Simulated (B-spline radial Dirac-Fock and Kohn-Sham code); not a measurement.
These are calculated numbers from a B-spline atomic structure program; the model is Dirac-Fock energy differences between relaxed states, corrected for Breit and QED terms. Free atoms and ions in their tabulated ground configurations, energies from the vacuum level.

**Question.** Order these levels by binding energy, lowest first.
A. Md⁶⁺ 5s
B. Ta⁺ 4d3/2
C. Ta⁺ 4s
D. Hf⁶⁺ 4d3/2
E. Kr⁶⁺ 3p3/2
F. Rb⁷⁺ 3p3/2

**Answer.** B (257.7 eV), E (313.2 eV), D (322.6 eV), F (361.2 eV), A (576.3 eV), C (586.5 eV).
